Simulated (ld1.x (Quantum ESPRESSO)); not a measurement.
**Pseudopotential generation for cobalt: PAW, LDA (PZ), non-relativistic.**

ld1.x (Quantum ESPRESSO) 7.5 was run on this input:

```
&input
   title='Co', zed=27., rel=0, dft='PZ', iswitch=3,
   config='[Ar] 3d7 4s2 4p0',
   nld=3, rlderiv=2.45, eminld=-7.0, emaxld=5.0, deld=0.02
 /
 &inputp
   pseudotype=3, lpaw=.true., tm=.true., lloc=-1, rcloc=1.90,
   nlcc=.true., new_core_ps=.true., rcore=0.85,
   which_augfun='PSQ', rmatch_augfun_nc=.true.,
   file_pseudopw='Co.UPF', file_wfcaegen='ae.wfc', file_wfcncgen='nc.wfc', file_beta='beta', file_chi='chi', file_wfcusgen='us.wfc'
 /
6
4S  1  0   2.00   0.00  1.75  2.25  0.0
4S  1  0   0.00   0.15  1.75  2.25  0.0
3P  2  1   6.00   0.00  1.15  1.45  0.0
4P  3  1   0.00   0.00  1.15  1.45  0.0
3D  3  2   7.00   0.00  1.35  1.40  0.0
3D  3  2   0.00   2.70  1.35  1.40  0.0
 &test
   configts(1)='3p6 3d7 4s2 4p0'
 /
```

Command:

```bash
ld1.x < Co.in > Co.out
```

Resulting log (shortened: banner, matrices, multipoles, cross overlaps and the repeated all-electron block are left out):

```
Program LD1 v.7.5
     --------------------------- All-electron run ----------------------------

     Co

     atomic number is 27.00
     dft =PZ   lsd =0 sic =0 latt =0  beta=0.20 tr2=1.0E-14
     Exchange-correlation= PZ
                           (   1   1   0   0   0   0   0)
     mesh =1193 r(mesh) =  99.89935 a.u. xmin = -7.00 dx = 0.01250
     1 Ry =  13.60569312 eV

     n l     nl                  e(Ry)          e(Ha)          e(eV)
     1 0     1S 1( 2.00)      -551.2351      -275.6176     -7499.9361
     2 0     2S 1( 2.00)       -64.7602       -32.3801      -881.1080
     2 1     2P 1( 6.00)       -56.3051       -28.1525      -766.0692
     3 0     3S 1( 2.00)        -7.3030        -3.6515       -99.3630
     3 1     3P 1( 6.00)        -4.7760        -2.3880       -64.9806
     3 2     3D 1( 7.00)        -0.6443        -0.3221        -8.7656
     4 0     4S 1( 2.00)        -0.4095        -0.2048        -5.5719
     4 1     4P 1( 0.00)        -0.1045        -0.0523        -1.4219

     final scf error:  1.1E-15 reached in  27 iterations

     Etot =   -2760.153413 Ry,   -1380.076707 Ha,  -37553.800310 eV

     Ekin =    2756.943004 Ry,    1378.471502 Ha,   37510.120475 eV
     Encl =   -6582.496144 Ry,   -3291.248072 Ha,  -89559.422517 eV
     Eh   =    1178.307356 Ry,     589.153678 Ha,   16031.688296 eV
     Exc  =    -112.907630 Ry,     -56.453815 Ha,   -1536.186563 eV

     normalization and overlap integrals

     s(1S/1S) =  1.000000  <r> =   0.0570  <r2> =    0.0044  r(max) =   0.0375
     s(2S/2S) =  1.000000  <r> =   0.2593  <r2> =    0.0793  r(max) =   0.2158
     s(2P/2P) =  1.000000  <r> =   0.2265  <r2> =    0.0629  r(max) =   0.1723
     s(3S/3S) =  1.000000  <r> =   0.7846  <r2> =    0.7115  r(max) =   0.6731
     s(3P/3P) =  1.000000  <r> =   0.8209  <r2> =    0.7965  r(max) =   0.6816
     s(3D/3D) =  1.000000  <r> =   1.0635  <r2> =    1.5307  r(max) =   0.6648
     s(4S/4S) =  1.000000  <r> =   2.9067  <r2> =    9.8557  r(max) =   2.3202
     s(4P/4P) =  1.000000  <r> =   4.2660  <r2> =   21.9435  r(max) =   3.2113

     ------------------------ End of All-electron run ------------------------

     --------------------- Generating PAW atomic setup --------------------

      Generating local potential from pseudized AE potential:
      Matching radius rcloc =   1.9000

      Local pseudo, rcloc= 1.924 Estimated cut-off energy=     6.64 Ry

      Computing core charge for nlcc:

       r > 0.85 : true rho core
      Core charge pseudized with two Bessel functions
      Integrated core pseudo-charge :   2.80
      Wfc-us  4S rcutus= 2.235  Estimated cut-off energy=     8.78 Ry
      Wfc-us  4S rcutus= 2.235  Estimated cut-off energy=     9.64 Ry
      Wfc-us  3P rcutus= 1.461  Estimated cut-off energy=    39.91 Ry
      Wfc-us  4P rcutus= 1.461  Estimated cut-off energy=    75.43 Ry
      Wfc-us  3D rcutus= 1.390  Estimated cut-off energy=    59.95 Ry
      Wfc-us  3D rcutus= 1.390  Estimated cut-off energy=   108.50 Ry

     Required augmentation: PSQ   radius:    2.250000

     Q pseudized with Bessel functions
     Expected ecutrho=     309.1184 due to l1=  1   l2=  2

     Estimated PAW energy = -298.429063 Ryd

     ------------------- End of pseudopotential generation -------------------

     Computing logarithmic derivative in   2.45452
     Computing logarithmic derivative in   2.45452
     Computing the partial wave expansion
     R is outside the sphere for l=    0 j= 0.00
     R is outside the sphere for l=    0 j= 0.00
     R is outside the sphere for l=    1 j= 0.00
     R is outside the sphere for l=    1 j= 0.00
     R is outside the sphere for l=    2 j= 0.00
     R is outside the sphere for l=    2 j= 0.00

     ---------------------- Testing the pseudopotential ----------------------

     Co

     atomic number is 27.00   valence charge is 15.00
     dft = SLA  PZ   NOGX NOGC   lsd =0 sic =0 latt =0  beta=0.20 tr2=1.0E-14
     mesh =1193 r(mesh) =  99.89935 xmin = -7.00 dx = 0.01250

     n l     nl             e AE (Ry)        e PS (Ry)    De AE-PS (Ry)
     2 1     3P   1( 6.00)       -4.77598       -4.77598       -0.00000
     3 2     3D   1( 7.00)       -0.64426       -0.64426       -0.00000
     1 0     4S   1( 2.00)       -0.40953       -0.40953       -0.00000
     3 1     4P   1( 0.00)       -0.10451       -0.10451       -0.00000

     eps = 9.5E-15  iter =  3

     Etot =   -2760.153413 Ry,   -1380.076707 Ha,  -37553.800310 eV
     Etotps =  -298.429063 Ry,    -149.214531 Ha,   -4060.334248 eV

     Ekin =     269.616188 Ry,     134.808094 Ha,    3668.315109 eV
     Encl =    -643.020033 Ry,    -321.510017 Ha,   -8748.733246 eV
     Ehrt =     187.882413 Ry,      93.941207 Ha,    2556.270457 eV
     Ecxc =    -112.907630 Ry,     -56.453815 Ha,   -1536.186568 eV
     (Ecc =      -3.940890 Ry,      -1.970445 Ha,     -53.618538 eV)

     ---------------------- End of pseudopotential test ----------------------
```

Generation and configuration tests took about 3.4 s on one core of a shared server CPU.

Transferability test of the new file with ld1.x, input:

```
&input
   title='Co', zed=27., rel=0, dft='PZ', iswitch=2,
   config='[Ar] 3d7 4s2 4p0'
 /
 &test
   file_pseudo='Co.UPF', nconf=10,
   configts(1)='3p6 3d7 4s2 4p0',
   configts(2)='3p6 3d7 4s1 4p0',
   configts(3)='3p6 3d7 4s0 4p0',
   configts(4)='3p6 3d6 4s0 4p0',
   configts(5)='3p6 3d7 4s0 4p2',
   configts(6)='3p6 3d7 4s1 4p1',
   configts(7)='3p6 3d8 4s0 4p0',
   configts(8)='3p6 3d6 4s2 4p1',
   configts(9)='3p6 3d7 4s2 4p0', lsdts(9)=1,
   configts(10)='3p6 3d7 4s1 4p0', lsdts(10)=1
 /
```

```bash
ld1.x < Co.test.in > Co.test.out
```

Pseudopotential blocks of its output, shortened (energy terms left out; the distinct warnings before each block abridged to one line each):

```
     ---------------------- Testing the pseudopotential ----------------------

     n l     nl             e AE (Ry)        e PS (Ry)    De AE-PS (Ry)
     2 1     3P   1( 6.00)       -4.77598       -4.77598       -0.00000
     3 2     3D   1( 7.00)       -0.64426       -0.64426       -0.00000
     1 0     4S   1( 2.00)       -0.40953       -0.40953       -0.00000
     3 1     4P   1( 0.00)       -0.10451       -0.10451       -0.00000

     eps = 9.4E-15  iter =  3

     Etot =   -2760.153413 Ry,   -1380.076707 Ha,  -37553.800310 eV
     Etotps =  -298.429063 Ry,    -149.214531 Ha,   -4060.334248 eV

     ---------------------- End of pseudopotential test ----------------------

          ---------------------- Testing the pseudopotential ----------------------

     n l     nl             e AE (Ry)        e PS (Ry)    De AE-PS (Ry)
     2 1     3P   1( 6.00)       -5.42604       -5.42589       -0.00015
     3 2     3D   1( 7.00)       -1.28825       -1.28813       -0.00012
     1 0     4S   1( 1.00)       -0.94662       -0.94666        0.00004
     3 1     4P   1( 0.00)       -0.56339       -0.56326       -0.00013

     eps = 4.9E-15  iter = 13

     Etot =   -2759.481442 Ry,   -1379.740721 Ha,  -37544.657676 eV
     Etotps =  -297.757079 Ry,    -148.878539 Ha,   -4051.191436 eV
     dEtot_ae =       0.671971 Ry
     dEtot_ps =       0.671984 Ry,   Delta E=      -0.000013 Ry

     ---------------------- End of pseudopotential test ----------------------

          ---------------------- Testing the pseudopotential ----------------------

     n l     nl             e AE (Ry)        e PS (Ry)    De AE-PS (Ry)
     2 1     3P   1( 6.00)       -6.17573       -6.17531       -0.00042
     3 2     3D   1( 7.00)       -2.02647       -2.02612       -0.00034
     1 0     4S   1( 0.00)       -1.52877       -1.52897        0.00021
     3 1     4P   1( 0.00)       -1.07394       -1.07371       -0.00023

     eps = 6.7E-15  iter =  9

     Etot =   -2758.244217 Ry,   -1379.122108 Ha,  -37527.824369 eV
     Etotps =  -296.519747 Ry,    -148.259873 Ha,   -4034.356680 eV
     dEtot_ae =       1.909196 Ry
     dEtot_ps =       1.909316 Ry,   Delta E=      -0.000120 Ry

     ---------------------- End of pseudopotential test ----------------------

          BEWARE! Errors in PS-KS equations
     Warning: n=1, l=0 expected 0 nodes, found 3
     Warning: n=2, l=1 expected 0 nodes, found 1
     Warning: n=3, l=1 expected 1 nodes, found 3
     ---------------------- Testing the pseudopotential ----------------------

     n l     nl             e AE (Ry)        e PS (Ry)    De AE-PS (Ry)
     2 1     3P   1( 6.00)       -7.57697       -7.57697        0.00000
     3 2     3D   1( 6.00)       -3.36265       -3.47454        0.11189  !
     1 0     4S   1( 0.00)       -2.35751       -2.35751        0.00000
     3 1     4P   1( 0.00)       -1.81063       -1.81063        0.00000

     eps = 4.5E-19  iter =  4

     Etot =   -2755.567499 Ry,   -1377.783750 Ha,  -37491.405772 eV
     Etotps =  -148.105729 Ry,     -74.052864 Ha,   -2015.081098 eV
     dEtot_ae =       4.585914 Ry
     dEtot_ps =     150.323334 Ry,   Delta E=    -145.737420 Ry

     ---------------------- End of pseudopotential test ----------------------

          ---------------------- Testing the pseudopotential ----------------------

     n l     nl             e AE (Ry)        e PS (Ry)    De AE-PS (Ry)
     2 1     3P   1( 6.00)       -5.02101       -5.01540       -0.00561  !
     3 2     3D   1( 7.00)       -0.88125       -0.87583       -0.00542  !
     1 0     4S   1( 0.00)       -0.55643       -0.55505       -0.00138
     3 1     4P   1( 2.00)       -0.21306       -0.21348        0.00042

     eps = 2.2E-15  iter = 20

     Etot =   -2759.504474 Ry,   -1379.752237 Ha,  -37544.971049 eV
     Etotps =  -297.781635 Ry,    -148.890817 Ha,   -4051.525538 eV
     dEtot_ae =       0.648939 Ry
     dEtot_ps =       0.647428 Ry,   Delta E=       0.001510 Ry

     ---------------------- End of pseudopotential test ----------------------

          ---------------------- Testing the pseudopotential ----------------------

     n l     nl             e AE (Ry)        e PS (Ry)    De AE-PS (Ry)
     2 1     3P   1( 6.00)       -4.90773       -4.90617       -0.00156
     3 2     3D   1( 7.00)       -0.77211       -0.77063       -0.00148
     1 0     4S   1( 1.00)       -0.49119       -0.49085       -0.00035
     3 1     4P   1( 1.00)       -0.16638       -0.16670        0.00032

     eps = 5.8E-15  iter = 13

     Etot =   -2759.838798 Ry,   -1379.919399 Ha,  -37549.519760 eV
     Etotps =  -298.114729 Ry,    -149.057364 Ha,   -4056.057514 eV
     dEtot_ae =       0.314615 Ry
     dEtot_ps =       0.314334 Ry,   Delta E=       0.000280 Ry

     ---------------------- End of pseudopotential test ----------------------

          BEWARE! Errors in PS-KS equations
     ---------------------- Testing the pseudopotential ----------------------

     n l     nl             e AE (Ry)        e PS (Ry)    De AE-PS (Ry)
     2 1     3P   1( 6.00)       -5.01483       -4.66576       -0.34907  !
     3 2     3D   1( 8.00)       -0.92935       -0.69792       -0.23143  !
     1 0     4S   1( 0.00)       -0.82064       -0.82064        0.00000
     3 1     4P   1( 0.00)       -0.46990       -0.46990        0.00000

     eps = 5.7E-15  iter = 63

     Etot =   -2759.699772 Ry,   -1379.849886 Ha,  -37547.628205 eV
     Etotps =  -115.374616 Ry,     -57.687308 Ha,   -1569.751626 eV
     dEtot_ae =       0.453641 Ry
     dEtot_ps =     183.054446 Ry,   Delta E=    -182.600805 Ry

     ---------------------- End of pseudopotential test ----------------------
```

The test run then stopped with an error in new_paw_hamiltonian: “negative rho”.
